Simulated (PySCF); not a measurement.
**Substituent chemical shifts**

Parent skeleton `[CH2:1]=[C:2]([F:3])[CH2:4][SiH2:5][CH3:6]`; one hydrogen on atom 6 is replaced by X. Hydrogens on one atom are averaged.

All values are calculated (PySCF): shieldings: GIAO PBE0/pcSseg-1, GFN2-xTB geometry. No solvent, equivalent nuclei averaged, single conformer, relativity neglected.

Shifts are taken against calculated references (same method and geometry level): ¹³C (σ = 186.93 ppm) and ²⁹Si (σ = 349.16 ppm) and ¹H (σ = 31.72 ppm) against TMS; ¹⁹F (σ = 170.95 ppm) against CFCl3.

Parent (X = H): C1 92.0, C2 176.9, F3 -84.1, C4 23.0, Si5 -36.5, C6 -6.1, H(C1) 4.43, H(C4) 1.84, H(Si5) 4.31 ppm. Effects are Δδ = δ(X) − δ(H), positive for deshielding.

**Question.** Give Δδ (ppm) for X = propynyl, CH2CN, vinyl, N=CH2, NHSiH3, CH3, CH2SiH3.

**Answer.** 
| X | SMILES | C1 | C2 | F3 | C4 | Si5 | C6 | H(C1) | H(C4) | H(Si5) |
| --- | --- | --- | --- | --- | --- | --- | --- | --- | --- | --- |
| propynyl | C=C(F)C[SiH2]CC#CC | +1.7 | -2.1 | -1.8 | -4.6 | -4.6 | +6.3 | +0.24 | +0.22 | -0.09 |
| CH2CN | C=C(F)C[SiH2]CCC#N | +1.2 | -0.8 | -0.8 | -1.5 | +6.6 | +19.4 | +0.09 | +0.08 | -0.08 |
| vinyl | C=CC[SiH2]CC(=C)F | +0.1 | +0.1 | +1.6 | -3.7 | -1.5 | +29.3 | -0.02 | +0.05 | -0.06 |
| N=CH2 | C=NC[SiH2]CC(=C)F | +2.8 | -2.3 | -1.6 | -5.5 | -0.9 | +56.6 | +0.36 | +0.26 | -0.17 |
| NHSiH3 | C=C(F)C[SiH2]CN[SiH3] | +2.5 | -1.4 | -1.9 | -5.8 | -4.3 | +35.5 | +0.20 | +0.24 | -0.12 |
| CH3 | C=C(F)C[SiH2]CC | +0.6 | +0.4 | +0.4 | -2.4 | +5.1 | +12.7 | +0.07 | -0.05 | -0.19 |
| CH2SiH3 | C=C(F)C[SiH2]CC[SiH3] | +0.7 | -0.7 | -2.0 | -1.3 | -0.4 | +14.4 | +0.01 | -0.02 | -0.14 |

**Question.** Which position responds most, and to which substituents?

**Answer.** C6: from +6.3 ppm with propynyl to +56.6 ppm with N=CH2.

Unscaled 19F shifts against computed CFCl3 carry errors that often reach 10 to 50 ppm.

Timing: 8 timed runs behind this (PBE0/pcSseg-1 NMR shielding; inputs of 15 to 21 atoms) needed 18 to 42 s of wall time each (median 35 s), on one thread of Arm Neoverse V1 or Arm Neoverse V2. The hosts were shared, so the times are rough.
